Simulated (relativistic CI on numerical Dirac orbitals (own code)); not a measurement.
**Calculated levels, Bk⁵⁰⁺**

Computed by Dirac-Coulomb-Breit CI, orbitals from a KLI potential per configuration, model QED (radiative potential, 1s self-energy scaled to tabulated hydrogen-like ionisation energies), unscaled Slater integrals (own radial code, finite nucleus).

Configurations in the expansion (outside the closed core [Ar] 3d10): 4s²4p⁶4d¹⁰4f, 4s²4p⁶4d⁹4f², 4s²4p⁵4d¹⁰4f², 4s²4p⁶4d¹⁰5s, 4s²4p⁶4d¹⁰5p, 4s²4p⁴4d¹⁰4f³, 4s4p⁶4d¹⁰4f², 4s²4p⁶4d⁹4f5s, 4s²4p⁶4d¹⁰5d, 4s²4p⁶4d⁸4f²5s, 4s²4p⁶4d⁹5s², 4s²4p⁶4d¹⁰5f, 4s²4p⁶4d⁹4f5p, 4p⁶4d¹⁰4f³, 4s²4p⁶4d⁹5s5p, 4s²4p⁶4d¹⁰5g. Levels of other configurations are missing.

The lowest level is 4s²4p⁶4d¹⁰4f ²F°5/2, with 100 % of that term; Hund's rules for 4s²4p⁶4d¹⁰4f give ²F° with J = 5/2, in agreement.

```tsv
No.	Configuration	Term	J	E (eV)	%	jj configuration (%)
1	4s²4p⁶4d¹⁰4f	²F°	5/2	0.000	100	4f5/2 (100)
2	4s²4p⁶4d¹⁰4f	²F°	7/2	20.874	100	4f7/2 (100)
3	4d⁹4f²(3H)	⁴F	3/2	308.968	86	4d5/2^5 4f5/2^2 (92)
4	4d⁹4f²(3H)	⁴F	5/2	309.037	39	4d5/2^5 4f5/2^2 (97)
5	4d⁹4f²(3H)	⁴G	7/2	312.726	36	4d5/2^5 4f5/2^2 (95)
6	4d⁹4f²(3H)	²K	13/2	315.035	45	4d5/2^5 4f5/2^2 (99)
7	4d⁹4f²(3H)	⁴H	9/2	317.056	32	4d5/2^5 4f5/2^2 (98)
8	4d⁹4f²(3F)	⁴F	5/2	318.213	24	4d5/2^5 4f5/2^2 (94)
9	4d⁹4f²(3H)	⁴I	11/2	319.068	31	4d5/2^5 4f5/2^2 (99)
10	4d⁹4f²(3F)	⁴D	3/2	322.009	37	4d5/2^5 4f5/2^2 (92)
11	4d⁹4f²(3F)	⁴G	7/2	322.602	34	4d5/2^5 4f5/2^2 (95)
12	4d⁹4f²(3F)	⁴P	1/2	324.733	56	4d5/2^5 4f5/2^2 (90)
13	4d⁹4f²(3F)	²H	9/2	326.147	29	4d5/2^5 4f5/2^2 (96)
14	4d⁹4f²(3H)	⁴F	7/2	328.598	41	4d5/2^5 4f5/2 4f7/2 (98)
15	4d⁹4f²(3F)	⁴F	9/2	331.951	45	4d5/2^5 4f5/2 4f7/2 (92)
16	4d⁹4f²(3H)	⁴K	15/2	332.417	71	4d5/2^5 4f5/2 4f7/2 (100)
17	4d⁹4f²(3H)	⁴F	5/2	332.716	45	4d5/2^5 4f5/2 4f7/2 (93)
18	4d⁹4f²(3F)	⁴H	11/2	334.755	50	4d5/2^5 4f5/2 4f7/2 (98)
19	4d⁹4f²(1I)	²G	7/2	335.090	37	4d5/2^5 4f5/2 4f7/2 (96)
20	4d⁹4f²(3F)	⁴H	13/2	336.224	40	4d5/2^5 4f5/2 4f7/2 (98)
21	4d⁹4f²(3P)	⁴D	5/2	336.618	27	4d5/2^5 4f5/2^2 (63)
22	4d⁹4f²(3H)	²H	9/2	338.107	45	4d5/2^5 4f5/2 4f7/2 (98)
23	4d⁹4f²(1I)	²L	17/2	338.368	63	4d5/2^5 4f5/2 4f7/2 (93)
24	4d⁹4f²(3F)	⁴D	5/2	338.819	35	4d5/2^5 4f5/2 4f7/2 (75)
25	4d⁹4f²(3H)	⁴I	13/2	339.312	41	4d5/2^5 4f5/2 4f7/2 (100)
26	4d⁹4f²(3H)	⁴G	9/2	339.820	51	4d5/2^5 4f5/2 4f7/2 (96)
27	4d⁹4f²(1G)	²H	11/2	339.830	34	4d5/2^5 4f5/2 4f7/2 (99)
28	4d⁹4f²(1G)	²D	3/2	339.878	60	4d5/2^5 4f5/2 4f7/2 (95)
29	4d⁹4f²(3F)	²G	7/2	340.283	30	4d5/2^5 4f5/2 4f7/2 (93)
30	4d⁹4f²(3F)	⁴D	1/2	341.168	44	4d5/2^5 4f5/2 4f7/2 (97)
31	4d⁹4f²(3F)	⁴P	3/2	344.359	41	4d5/2^5 4f5/2 4f7/2 (95)
32	4d⁹4f²(3F)	⁴H	11/2	344.828	56	4d5/2^5 4f5/2 4f7/2 (98)
33	4d⁹4f²(1I)	²H	9/2	346.815	40	4d5/2^5 4f5/2 4f7/2 (96)
34	4d⁹4f²(3P)	⁴D	7/2	346.824	33	4d5/2^5 4f5/2 4f7/2 (99)
35	4d⁹4f²(1I)	²K	15/2	349.553	47	4d5/2^5 4f5/2 4f7/2 (81)
36	4d⁹4f²(1D)	²D	5/2	350.040	35	4d5/2^5 4f5/2 4f7/2 (82)
37	4d⁹4f²(1I)	²I	13/2	351.242	54	4d5/2^5 4f5/2 4f7/2 (79)
38	4d⁹4f²(3P)	⁴F	9/2	351.507	40	4d5/2^5 4f5/2 4f7/2 (97)
39	4d⁹4f²(3H)	²H	11/2	352.308	50	4d5/2^5 4f5/2 4f7/2 (84)
40	4d⁹4f²(3P)	⁴F	7/2	353.318	44	4d5/2^5 4f5/2 4f7/2 (86)
41	4d⁹4f²(3H)	⁴K	17/2	353.629	63	4d5/2^5 4f7/2^2 (93)
42	4d⁹4f²(3P)	²P	1/2	354.706	43	4d5/2^5 4f5/2 4f7/2 (86)
43	4d⁹4f²(3P)	²P	3/2	354.746	31	4d5/2^5 4f5/2 4f7/2 (96)
44	4d⁹4f²(3H)	⁴G	5/2	354.846	39	4d5/2^5 4f5/2 4f7/2 (71)
45	4d⁹4f²(3H)	²F	7/2	356.016	50	4d5/2^5 4f7/2^2 (87)
```

Energies count from the lowest computed level; ° marks odd parity. Percentages are summed over parent terms; the parents shown are those of the largest component, closed shells are left out there. Filled j subshells are mostly left out of the jj labels.

The mean weight of the leading LS term, summed over parents, in these 45 levels is 46 %, and that of the leading jj configuration (from the same eigenvectors) 92 %, so jj coupling describes them better and the LS labels are nominal.

At this charge energies of transitions that change n are usually good to better than 1 %, and those within a shell (Δn = 0) to a few per cent.

LS names give the leading component of a level, which can be under half, so a name can repeat, a term be missing and a line seem to break the LS rules.

Time and hardware: the calculation behind this took 1.6 s (wall time) on one thread (processor not recorded).
